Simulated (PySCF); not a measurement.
**Po (polonium, neutral) across methods**

[Xe] 4f14 5d10 6s1 6p4 7s1, high-spin 5P determinant (an excited configuration). All numbers are calculated (PySCF 2.14, a scalar-relativistic core potential, in aug-cc-pVQZ-PP with one added diffuse shell each of s, p, d, f, g type with ECP60MDF (8s8p6d4f3g, 117 functions)). The B2PLYP total includes its PT2 part (frozen core); its orbital energies are those of the SCF part.

| method | E (hartree) | mean ε 6p α (eV) | mean ε 6p β (eV) | mean ε 7s α (eV) | Σ⟨r²⟩ (bohr²) | ⟨S²⟩ |
| --- | --- | --- | --- | --- | --- | --- |
| r2SCAN | -237.2968 | -10.389 | -8.042 | -2.242 | 98.75 | 6.010 |
| B2PLYP | -236.8849 | -12.100 | -9.195 | -2.815 | 101.0 | 6.007 |
| LDA | -236.8708 | -9.855 | -8.084 | -2.332 | 96.41 | 6.002 |
| wB97M-V | -237.1302 | -13.266 | -10.618 | -3.583 | 100.1 | 6.005 |
| PBE0 | -237.1936 | -11.058 | -8.642 | -2.591 | 98.48 | 6.005 |
| CAM-B3LYP | -237.1588 | -12.228 | -9.957 | -3.129 | 99.12 | 6.004 |
| PBE | -237.2089 | -9.784 | -7.898 | -2.204 | 97.93 | 6.004 |
| UHF | -236.16182 | -14.286 | -9.746 | -3.410 | 104.5 | 6.017 |

Energies and moments cover only the electrons outside the core potential. Spin-orbit coupling is strong in this species (close to jj coupling), so the high-spin LS determinant is a model state, not a physical level. The outer electron is Rydberg-like, and this basis confines it to a smaller radius and binds it less than a complete one would.
